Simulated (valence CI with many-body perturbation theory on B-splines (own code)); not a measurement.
Values are calculated unless marked as measured or tabulated.
Run record, Th⁷⁴⁺

Level of theory: relativistic CI+MBPT: six valence electrons over a frozen Dirac-Fock core [Ne], radial functions for each j: 9 s, 9 p, 8 d, 6 f, 3 g, 1 h, with the one-electron correlation potential Σ1 (screened to all orders), the two-electron term Σ2, the three-electron term Σ3, Breit, model QED; selected single and double excitations, second order for the rest, scaled by the run's own slope (own B-spline code, finite nucleus).

Command, and the settings that its task file holds:

```sh
python run_cv.py task.json out
```

```
atom Th  Z=90  mass_number=232  rms_radius_fm=5.7848
core [Ne]
valence 3s2 3p4
avg = 1
basis = M
breit = 1
cap = 60000
capref = 1200
cscale = 1
de = 0.0
dress = 0
eps = 2e-08
extrap = 1
h = 0.27
hh = 1
l2 = 3
lcore = 6
maxit = 60
n2 = 5
natural = 1
nlev = 35
nno = [5, 5, 5, 4, 2, 1]
nroot = 26
nsp = [4, 4, 3, 2, 1, 0]
pt2 = 1
qed = 1
rpa = 1
s1 = 1
s2 = 1
s3 = 1
screen = 1
tol = 2e-05
whole = 1
```

It took 7.2 min on 1 thread of Intel(R) Xeon(R) Processor @ 2.30GHz (shared host).

Log. The first blocks belong to the next ion, which gives the ionisation energy. Fields: 2J, parity (1 odd), roots, reference size, generating configurations, candidates as configurations/state functions, variational space P, stored matrix elements, Davidson steps; e2 is the range of second-order energies in hartree. The first line gives the box (bohr), its intervals, the orbitals and the steps of their self-consistent field. Window is the range of levels sought, series limit the energy at which the first omitted orbital would enter, core excitation an estimate of the first excitation out of the core, left out the lowest levels not solved, and shifts from estimates the range by which levels moved from their first estimate, all in cm⁻¹.

```
rmax 1.5 intervals 54 orbitals 63 references ['3s2 3p4', '3s2 3p3 3d', '3s 3p5', '3s2 3p2 3d2', '3s 3p4 3d'] scf 3 t 0.7
2J=3 par=1 roots 2 ref 33 generators 2 cand 6159/25898 P 1628/5992 nnz 5.1e+06 it 5
2J=3 par=1 roots 2 ref 33 generators 11 cand 22344/216136 P 4064/18301 nnz 3.8e+07 it 6
   second order: generators 17 cand 21696/225338 e2 -0.00014 -0.00009
reference levels 606, estimated 167, window 11432196 1/cm; series limit 58773014, core excitation 99059474
2J=4 par=0 roots 7 ref 47 generators 10 cand 32779/588668 P 2244/11992 nnz 9.5e+06 it 5
2J=4 par=0 roots 7 ref 47 generators 23 cand 44478/968848 P 7562/59944 nnz 1.7e+08 it 6
   second order: generators 37 cand 63654/1735294 e2 -0.00665 -0.00106
2J=0 par=0 roots 4 ref 18 generators 8 cand 27561/127923 P 4936/11999 nnz 6.8e+06 it 5
2J=0 par=0 roots 4 ref 18 generators 21 cand 38169/230305 P 12966/42604 nnz 7.5e+07 it 6
   second order: generators 30 cand 45945/327532 e2 -0.00031 -0.00004
2J=4 par=1 roots 10 ref 102 generators 15 cand 42549/817649 P 1771/11993 nnz 1.3e+07 it 6
2J=4 par=1 roots 10 ref 102 generators 23 cand 45488/959920 P 5899/54744 nnz 1.7e+08 it 8
   second order: generators 33 cand 55071/1477689 e2 -0.01073 -0.00351
2J=6 par=1 roots 8 ref 95 generators 10 cand 33974/673030 P 1797/11999 nnz 1.3e+07 it 9
2J=6 par=1 roots 8 ref 95 generators 20 cand 43703/1074843 P 5684/54751 nnz 1.8e+08 it 8
   second order: generators 31 cand 55240/1697295 e2 -0.00989 -0.00364
2J=2 par=1 roots 9 ref 81 generators 14 cand 40522/546905 P 2220/11996 nnz 1.1e+07 it 9
2J=2 par=1 roots 9 ref 81 generators 24 cand 45048/666822 P 7909/58600 nnz 1.8e+08 it 8
   second order: generators 35 cand 53771/1003928 e2 -0.00553 -0.00153
2J=0 par=1 roots 4 ref 31 generators 9 cand 30849/165910 P 3995/12000 nnz 9.1e+06 it 5
2J=0 par=1 roots 4 ref 31 generators 16 cand 36281/204558 P 12667/48352 nnz 1.1e+08 it 6
   second order: generators 28 cand 37014/259233 e2 -0.00022 -0.00005
2J=8 par=1 roots 5 ref 68 generators 7 cand 27762/565633 P 1868/11966 nnz 1.2e+07 it 5
2J=8 par=1 roots 5 ref 68 generators 17 cand 43670/1043065 P 5829/55615 nnz 1.9e+08 it 6
   second order: generators 24 cand 46581/1317264 e2 -0.00599 -0.00275
2J=6 par=0 roots 3 ref 35 generators 6 cand 27503/538022 P 1596/11995 nnz 1.3e+07 it 5
2J=6 par=0 roots 3 ref 35 generators 12 cand 39614/919786 P 5229/54780 nnz 2.1e+08 it 6
   second order: generators 18 cand 40403/996087 e2 -0.00422 -0.00243
2J=8 par=0 roots 4 ref 26 generators 6 cand 26885/525523 P 2204/11951 nnz 1e+07 it 5
2J=8 par=0 roots 4 ref 26 generators 16 cand 39319/1023799 P 6833/59968 nnz 2.1e+08 it 6
   second order: generators 29 cand 59342/1997030 e2 -0.00365 -0.00182
2J=2 par=0 roots 5 ref 32 generators 8 cand 31159/409057 P 2104/12000 nnz 1.1e+07 it 6
2J=2 par=0 roots 5 ref 32 generators 15 cand 40123/572948 P 7723/59996 nnz 2.1e+08 it 8
   second order: generators 25 cand 38514/606636 e2 -0.00204 -0.00071
2J=10 par=1 roots 2 ref 38 generators 6 cand 28759/640056 P 1571/11986 nnz 1.4e+07 it 5
2J=10 par=1 roots 2 ref 38 generators 9 cand 32080/762009 P 4375/50651 nnz 2e+08 it 6
   second order: generators 16 cand 38353/872406 e2 -0.00580 -0.00250
left out: unestimated 16545222, estimated 12188109, shifts from estimates -132 to 129
operators 0.6
```

The Davidson iterations converged.

The last digits are not significant, and no measured levels were compared; by estimate large intervals hold to a few tenths of a per cent, small ones and those within an open d or f shell to about a per cent. Among the levels kept, up to 1200 cm⁻¹ of a level comes from second order outside the variational space, and about a tenth of that is noise between levels of different J, which matters for small intervals.

| Item | Value |
| --- | --- |
| Valence energy | -2346.742 hartree |
| Ionisation energy | 9540.6 eV (NIST: 9540 ± 90 eV (theoretical)) |
| Reference configurations for the orbitals | 3s2 3p4, 3s2 3p3 3d, 3s 3p5, 3s2 3p2 3d2, 3s 3p4 3d |
| Radial orbitals | 63 |
| Box radius | 1.528 bohr |
| Largest variational space | 59996 |
| Lowest levels | (3s^2 3p1/2^2 3p3/2^2) J=2 0.00, (3s^2 3p1/2^2 3p3/2^2) J=0 25.62, (3s^2 3p1/2^2 3p3/2 3d3/2) J=2 303.09, (3s^2 3p1/2^2 3p3/2 3d3/2) J=3 314.73, (3s^2 3p1/2^2 3p3/2 3d3/2) J=1 314.78, (3s^2 3p1/2^2 3p3/2 3d3/2) J=0 315.00, (3s^2 3p1/2^2 3p3/2 3d5/2) J=4 506.41, (3s^2 3p1/2^2 3p3/2 3d5/2) J=2 517.43, (3s^2 3p1/2^2 3p3/2 3d5/2) J=3 539.88, (3s^2 3p1/2^2 3p3/2 3d5/2) J=1 555.19, (3s^2 3p1/2^2 3d3/2^2) J=2 619.46, (3s^2 3p1/2^2 3d3/2^2) J=0 652.34, (3s^2 3p1/2^2 3d3/2 3d5/2) J=3 829.88, (3s^2 3p1/2^2 3d3/2 3d5/2) J=2 843.91 eV |

Levels are named by their leading jj configuration (3d3/2^4 stands for four electrons in 3d with j = 3/2), which in mixed levels can hold well under half, so a name can repeat and another be missing.
